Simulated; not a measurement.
Values are calculated unless marked as measured or tabulated.
Species: S II. Configuration: [Ne] 3s2 3p3. Code: a radial shooting solver on a logarithmic mesh with Libxc functionals. Model: scalar-relativistic Kohn-Sham, revPBE, spin-unpolarised, spherical densities, finite nucleus; Fermi nuclear charge, rms radius 3.2611 fm.

Local quantities along the radius. ELF = 1/(1 + alpha^2) is the electron localisation function; alpha = (tau - tau_W)/tau_unif compares the Pauli kinetic energy density with that of the uniform gas; -r V(r) is the screened charge that the Kohn-Sham potential presents (atomic units). tau is taken from the large components.

r (bohr)    ELF    alpha  -r V(r)
0.003129  1.000  0.01018    15.89
0.003977  1.000  0.01042    15.86
0.005097  1.000  0.01082    15.80
0.006479  1.000  0.01140    15.74
0.008237  1.000  0.01223    15.66
0.01047   1.000  0.01343    15.55
0.01342   1.000  0.01523    15.42
0.01706   1.000  0.01784    15.25
0.02169   1.000  0.02186    15.04
0.02779   0.999  0.02863    14.76
0.03533   0.998  0.03999    14.44
0.04491   0.996  0.06117    14.04
0.05709   0.989   0.1045    13.56
0.07316   0.959   0.2076    12.98
0.093     0.829   0.4545    12.32
0.1182    0.491    1.018    11.56
0.1515    0.241    1.776    10.66
0.1926    0.277    1.616    9.736
0.2448    0.549   0.9072    8.801
0.3113    0.784   0.5243    7.796
0.3989    0.862   0.4006    6.746
0.5071    0.835   0.4452    5.785
0.6446    0.568   0.8722    4.891
0.826     0.120    2.714    4.038
1.05      0.159    2.299    3.389
1.335     0.685   0.6784    2.941
1.697     0.852   0.4162    2.477
2.175     0.795   0.5074    2.045
2.765     0.569   0.8696    1.681
3.514     0.210    1.937    1.486
4.504     0.029    5.782    1.424
5.725     0.002    23.55    1.262

On this mesh the ELF has minima near r = 0.17, 0.93 bohr, which separate the shells, and maxima near 0.45 (0.86), 1.7 (0.85).

Self-consistent cycle (total energy in hartree, residual of the potential): 1: -398.281651, 2e+00; 2: -398.574920, 1e+00; 3: -398.714428, 2e-01; 4: -398.715737, 3e-02; 5: -398.715797, 3e-03; 6: -398.715796, 3e-04; 7: -398.715796, 6e-05; 8: -398.715796, 1e-05; 9: -398.715796, 1e-06; 10: -398.715796, 5e-07; 11: -398.715796, 5e-08; 12: -398.715796, 3e-08; 13: -398.715796, 1e-09.

The run behind this took 0.06 s of wall time on one thread (processor not recorded).
